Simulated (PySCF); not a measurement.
Order these species by their calculated properties.

All species are isolated and taken at one optimised geometry, non-relativistic unless stated; the electronic structure was computed with PySCF and density fitting.

Dipoles, sizes and rotational constants follow the conformer. The torsions of the flexible species, by atom-mapped SMILES:
- `[CH3:1][CH2:2][O:3][C:4]1[O:5][CH2:6][C@H:7]1[F:8]`: C1–C2–O3–C4 -69°, C2–O3–C4–O5 -34°
- `[CH3:1][NH:2][P:3]([CH3:4])[C:5]([CH3:6])=[O:7]`: C1–N2–P3–C4 -153°, N2–P3–C5–C6 179°

The conformers of `F[C@@H]1[CH][C@@H](Cl)CC1` [doublet state] aren't listed.

Task: Rank by isotropic g value, lowest first (unrestricted B3LYP/pcH-1, mean-field spin–orbit at GFN2-xTB geometries).
A. `C[C@@H]([SiH2])C#CC#C[SiH3]` [radical]
B. `O=C1C=[C]C1` [radical]
C. `C1O[C](OCC)[C@@H]1F` [radical]
D. `F[C@@H]1[CH][C@@H](Cl)CC1` [radical]

Result: B (2.00197), D (2.00273), A (2.00302), C (2.00341).

Task: Give the two extremes of that set as shifts from the free-electron value 2.002319.

Result: `O=C1C=[C]C1` [doublet state]: -350 ppm; `CCO[C]1OC[C@H]1F` [doublet state]: +1090 ppm.

Task: Rank by smallest rotational constant, highest first (GFN2-xTB).
A. `O=C1C=[C]C1` [radical]
B. `[C@H]1(CO[C]1OCC)F` [radical]
C. `FC1=C([C]([O-])C=CC=C1)Cl` [radical]
D. `CNP(C)C(C)=O`

Result: A (4.196 GHz), D (1.277 GHz), B (1.099 GHz), C (0.670 GHz).

Task: Give the two extremes of that set in cm⁻¹.

Result: `[O-][C]1C=CC=CC(F)=C1Cl` [charge -1 and doublet state]: 0.0223 cm⁻¹; `O=C1C=[C]C1` [doublet state]: 0.1400 cm⁻¹.

Cost: 6 timed runs behind this (inputs of 8 to 17 atoms) took 17 s to 2.3 min of wall time each (median 1.8 min), on one thread of various Arm Neoverse and Intel Xeon processors. The hosts were shared with other jobs, which can slow a run.
